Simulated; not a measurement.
Mg(CCH)2 (C4H2Mg), relaxed as a singlet with RKS PBE-D4/def2-SVP, starting from the GFN2-xTB geometry. Force threshold 0.02 eV/Å.

Start:

Cartesian coordinates in Å:
```
Mg -0.001 0.010 0.013
C -1.975 0.318 -0.412
C -3.138 0.499 -0.668
H -4.160 0.659 -0.892
C 1.974 -0.310 0.421
C 3.138 -0.504 0.664
H 4.162 -0.673 0.875
```

Q: Estimate the energy that the relaxation releases and the steps that it takes.

A: 12.4 kJ/mol, in 3 steps; 2.1 s on 4 threads of AMD EPYC 7R43 on a shared host. No frequencies were taken in this run, so the end may be a saddle point.

Q: Does the start keep its bonding and symmetry?

A: By distances, no bond broke or formed. The bond that changes most is C5–C6, from 1.20 to 1.24 Å (atoms count from 1). Point group D∞h at the start, D∞h at the end, both within 0.05 Å.

Q: Predict the relaxed structure.

A: 
```
atom   x (Å)   y (Å)   z (Å)
 Mg1   0.000   0.004   0.005
  C2  -1.959   0.314  -0.411
  C3  -3.153   0.503  -0.670
  H4  -4.200   0.669  -0.896
  C5   1.959  -0.310   0.416
  C6   3.153  -0.505   0.668
  H7   4.201  -0.675   0.887
```
Bond lengths: 2 × C–Mg 2.03 Å; 2 × C–C 1.24 Å; 2 × C–H 1.08 Å.
